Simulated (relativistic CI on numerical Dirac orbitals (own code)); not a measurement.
## Calculated levels, Ds LXI

Computed by Dirac-Coulomb-Breit CI, KLI orbitals optimised for each configuration, model QED, unscaled Slater integrals (own radial code, finite nucleus).

CI space (outside the closed core [Ar] 3d10): 4s²4p⁶4d¹⁰4f⁴, 4s²4p⁶4d¹⁰4f³5s, 4s²4p⁵4d¹⁰4f⁵, 4s²4p⁶4d¹⁰4f²5s², 4s4p⁶4d¹⁰4f⁵, 4s²4p⁶4d¹⁰4f²5s5p, 4s²4p⁶4d¹⁰4f³5d, 4s²4p⁶4d⁹4f³5s², 4s²4p⁶4d¹⁰4f²5p², 4s²4p⁶4d¹⁰4f³6s. Levels of other configurations are missing.

The lowest level is 4s²4p⁶4d¹⁰4f⁴ ³H4, with 41 % of that term; Hund's rules for 4s²4p⁶4d¹⁰4f⁴ give ⁵I with J = 4, of which the calculation keeps J, while another term leads.

| No. | Configuration | Term | J | E (eV) | % | jj configuration (%) |
| --- | --- | --- | --- | --- | --- | --- |
| 1 | 4s²4p⁶4d¹⁰4f⁴ | ³H | 4 | 0.000 | 41 | 4f5/2^4 (97) |
| 2 | 4s²4p⁶4d¹⁰4f⁴ | ³F | 2 | 7.572 | 39 | 4f5/2^4 (99) |
| 3 | 4s²4p⁶4d¹⁰4f⁴ | ³P | 0 | 24.421 | 60 | 4f5/2^4 (98) |
| 4 | 4s²4p⁶4d¹⁰4f⁴ | ⁵I | 5 | 34.636 | 64 | 4f5/2^3 4f7/2 (98) |
| 5 | 4s²4p⁶4d¹⁰4f⁴ | ⁵I | 4 | 38.817 | 37 | 4f5/2^3 4f7/2 (97) |
| 6 | 4s²4p⁶4d¹⁰4f⁴ | ⁵F | 1 | 40.858 | 57 | 4f5/2^3 4f7/2 (99) |
| 7 | 4s²4p⁶4d¹⁰4f⁴ | ³K | 6 | 41.436 | 44 | 4f5/2^3 4f7/2 (96) |
| 8 | 4s²4p⁶4d¹⁰4f⁴ | ³L | 7 | 42.242 | 39 | 4f5/2^3 4f7/2 (98) |
| 9 | 4s²4p⁶4d¹⁰4f⁴ | ³M | 8 | 42.791 | 35 | 4f5/2^3 4f7/2 (99) |
| 10 | 4s²4p⁶4d¹⁰4f⁴ | ³G | 3 | 42.858 | 47 | 4f5/2^3 4f7/2 (99) |
| 11 | 4s²4p⁶4d¹⁰4f⁴ | ⁵G | 2 | 43.446 | 38 | 4f5/2^3 4f7/2 (99) |
| 12 | 4s²4p⁶4d¹⁰4f⁴ | ⁵G | 3 | 44.561 | 35 | 4f5/2^3 4f7/2 (99) |
| 13 | 4s²4p⁶4d¹⁰4f⁴ | ³P | 2 | 46.393 | 30 | 4f5/2^3 4f7/2 (97) |
| 14 | 4s²4p⁶4d¹⁰4f⁴ | ³I | 5 | 49.147 | 25 | 4f5/2^3 4f7/2 (98) |
| 15 | 4s²4p⁶4d¹⁰4f⁴ | ³F | 4 | 53.817 | 29 | 4f5/2^3 4f7/2 (97) |
| 16 | 4s²4p⁶4d¹⁰4f⁴ | ⁵D | 1 | 57.601 | 57 | 4f5/2^3 4f7/2 (99) |
| 17 | 4s²4p⁶4d¹⁰4f⁴ | ³H | 6 | 61.220 | 29 | 4f5/2^3 4f7/2 (97) |
| 18 | 4s²4p⁶4d¹⁰4f⁴ | ³G | 4 | 61.269 | 23 | 4f5/2^3 4f7/2 (92) |
| 19 | 4s²4p⁶4d¹⁰4f⁴ | ³H | 5 | 65.619 | 26 | 4f5/2^3 4f7/2 (89) |
| 20 | 4s²4p⁶4d¹⁰4f⁴ | ³F | 3 | 65.758 | 28 | 4f5/2^3 4f7/2 (93) |
| 21 | 4s²4p⁶4d¹⁰4f⁴ | ⁵D | 2 | 65.992 | 30 | 4f5/2^3 4f7/2 (91) |
| 22 | 4s²4p⁶4d¹⁰4f⁴ | ⁵I | 6 | 73.233 | 64 | 4f5/2^2 4f7/2^2 (97) |
| 23 | 4s²4p⁶4d¹⁰4f⁴ | ⁵I | 7 | 77.122 | 45 | 4f5/2^2 4f7/2^2 (96) |
| 24 | 4s²4p⁶4d¹⁰4f⁴ | ³M | 8 | 78.655 | 39 | 4f5/2^2 4f7/2^2 (97) |
| 25 | 4s²4p⁶4d¹⁰4f⁴ | ³H | 4 | 79.867 | 25 | 4f5/2^2 4f7/2^2 (98) |
| 26 | 4s²4p⁶4d¹⁰4f⁴ | ⁵I | 5 | 80.020 | 21 | 4f5/2^2 4f7/2^2 (96) |
| 27 | 4s²4p⁶4d¹⁰4f⁴ | ⁵F | 2 | 81.127 | 60 | 4f5/2^2 4f7/2^2 (99) |
| 28 | 4s²4p⁶4d¹⁰4f⁴ | ³G | 3 | 81.684 | 43 | 4f5/2^2 4f7/2^2 (99) |
| 29 | 4s²4p⁶4d¹⁰4f⁴ | ³P | 1 | 83.126 | 62 | 4f5/2^2 4f7/2^2 (99) |
| 30 | 4s²4p⁶4d¹⁰4f⁴ | ³M | 9 | 83.286 | 74 | 4f5/2^2 4f7/2^2 (100) |
| 31 | 4s²4p⁶4d¹⁰4f⁴ | ⁵S | 2 | 83.490 | 43 | 4f5/2^2 4f7/2^2 (97) |
| 32 | 4s²4p⁶4d¹⁰4f⁴ | ³L | 8 | 84.092 | 58 | 4f5/2^2 4f7/2^2 (99) |
| 33 | 4s²4p⁶4d¹⁰4f⁴ | ³F | 4 | 84.984 | 42 | 4f5/2^2 4f7/2^2 (98) |
| 34 | 4s²4p⁶4d¹⁰4f⁴ | ³P | 0 | 86.106 | 89 | 4f5/2^2 4f7/2^2 (99) |
| 35 | 4s²4p⁶4d¹⁰4f⁴ | ³I | 6 | 86.204 | 43 | 4f5/2^2 4f7/2^2 (98) |
| 36 | 4s²4p⁶4d¹⁰4f⁴ | ³H | 5 | 86.339 | 36 | 4f5/2^2 4f7/2^2 (96) |
| 37 | 4s²4p⁶4d¹⁰4f⁴ | ³F | 2 | 86.733 | 38 | 4f5/2^2 4f7/2^2 (99) |
| 38 | 4s²4p⁶4d¹⁰4f⁴ | ⁵G | 4 | 87.092 | 38 | 4f5/2^2 4f7/2^2 (93) |
| 39 | 4s²4p⁶4d¹⁰4f⁴ | ³I | 7 | 87.687 | 35 | 4f5/2^2 4f7/2^2 (98) |
| 40 | 4s²4p⁶4d¹⁰4f⁴ | ³D | 3 | 87.833 | 36 | 4f5/2^2 4f7/2^2 (96) |
| 41 | 4s²4p⁶4d¹⁰4f⁴ | ¹I | 6 | 88.875 | 34 | 4f5/2^2 4f7/2^2 (96) |
| 42 | 4s²4p⁶4d¹⁰4f⁴ | ¹N | 10 | 90.242 | 59 | 4f5/2^2 4f7/2^2 (98) |
| 43 | 4s²4p⁶4d¹⁰4f⁴ | ³H | 4 | 92.387 | 40 | 4f5/2^2 4f7/2^2 (99) |
| 44 | 4s²4p⁶4d¹⁰4f⁴ | ³H | 5 | 93.041 | 30 | 4f5/2^2 4f7/2^2 (93) |
| 45 | 4s²4p⁶4d¹⁰4f⁴ | ³K | 6 | 93.592 | 41 | 4f5/2^2 4f7/2^2 (97) |
| 46 | 4s²4p⁶4d¹⁰4f⁴ | ⁵D | 2 | 95.344 | 53 | 4f5/2^2 4f7/2^2 (96) |
| 47 | 4s²4p⁶4d¹⁰4f⁴ | ³H | 5 | 95.529 | 31 | 4f5/2^2 4f7/2^2 (91) |
| 48 | 4s²4p⁶4d¹⁰4f⁴ | ³G | 4 | 95.943 | 51 | 4f5/2^2 4f7/2^2 (98) |
| 49 | 4s²4p⁶4d¹⁰4f⁴ | ³F | 3 | 96.194 | 45 | 4f5/2^2 4f7/2^2 (94) |
| 50 | 4s²4p⁶4d¹⁰4f⁴ | ³G | 3 | 96.751 | 30 | 4f5/2^2 4f7/2^2 (96) |
| 51 | 4s²4p⁶4d¹⁰4f⁴ | ¹L | 8 | 96.805 | 53 | 4f5/2^2 4f7/2^2 (99) |
| 52 | 4s²4p⁶4d¹⁰4f⁴ | ³K | 7 | 98.752 | 54 | 4f5/2^2 4f7/2^2 (99) |
| 53 | 4s²4p⁶4d¹⁰4f⁴ | ⁵D | 0 | 98.773 | 58 | 4f5/2^2 4f7/2^2 (97) |
| 54 | 4s²4p⁶4d¹⁰4f⁴ | ³H | 5 | 102.421 | 42 | 4f5/2^2 4f7/2^2 (94) |
| 55 | 4s²4p⁶4d¹⁰4f⁴ | ¹I | 6 | 103.025 | 49 | 4f5/2^2 4f7/2^2 (96) |
| 56 | 4s²4p⁶4d¹⁰4f⁴ | ³G | 3 | 103.290 | 39 | 4f5/2^2 4f7/2^2 (95) |
| 57 | 4s²4p⁶4d¹⁰4f⁴ | ³G | 4 | 104.434 | 31 | 4f5/2^2 4f7/2^2 (95) |
| 58 | 4s²4p⁶4d¹⁰4f⁴ | ³P | 2 | 104.947 | 34 | 4f5/2^2 4f7/2^2 (94) |
| 59 | 4s²4p⁶4d¹⁰4f⁴ | ³P | 1 | 107.125 | 46 | 4f5/2^2 4f7/2^2 (95) |
| 60 | 4s²4p⁶4d¹⁰4f⁴ | ³H | 4 | 111.833 | 42 | 4f5/2^2 4f7/2^2 (88) |
| 61 | 4s²4p⁶4d¹⁰4f⁴ | ³F | 2 | 113.881 | 52 | 4f5/2^2 4f7/2^2 (89) |
| 62 | 4s²4p⁶4d¹⁰4f⁴ | ³K | 7 | 114.267 | 45 | 4f5/2 4f7/2^3 (98) |
| 63 | 4s²4p⁶4d¹⁰4f⁴ | ³H | 6 | 115.610 | 65 | 4f5/2^2 4f7/2^2 (88) |
| 64 | 4s²4p⁶4d¹⁰4f⁴ | ⁵I | 8 | 116.692 | 47 | 4f5/2 4f7/2^3 (96) |
| 65 | 4s²4p⁶4d¹⁰4f⁴ | ¹G | 4 | 120.100 | 34 | 4f5/2^2 4f7/2^2 (77) |
| 66 | 4s²4p⁶4d¹⁰4f⁴ | ³L | 9 | 122.339 | 74 | 4f5/2 4f7/2^3 (100) |
| 67 | 4s²4p⁶4d¹⁰4f⁴ | ⁵F | 5 | 123.076 | 26 | 4f5/2 4f7/2^3 (97) |
| 68 | 4s²4p⁶4d¹⁰4f⁴ | ³G | 4 | 123.339 | 30 | 4f5/2 4f7/2^3 (84) |
| 69 | 4s²4p⁶4d¹⁰4f⁴ | ³D | 1 | 123.613 | 56 | 4f5/2 4f7/2^3 (99) |
| 70 | 4s²4p⁶4d¹⁰4f⁴ | ³F | 3 | 123.921 | 39 | 4f5/2 4f7/2^3 (99) |

Energies count from the lowest computed level. Filled j subshells are mostly left out of the jj labels.

The mean weight of the leading LS term, summed over parents, in these 70 levels is 43 %, and that of the leading jj configuration (from the same eigenvectors) 96 %, so jj coupling describes them better and the LS labels are nominal.

At this charge energies of transitions that change n are usually good to better than 1 %, and those within a shell (Δn = 0) to a few per cent.

LS names give the leading component of a level, which can be under half, so a name can repeat, a term be missing and a line seem to break the LS rules.

Run time: the run behind this took 1.4 s of wall time on one thread (processor not recorded).
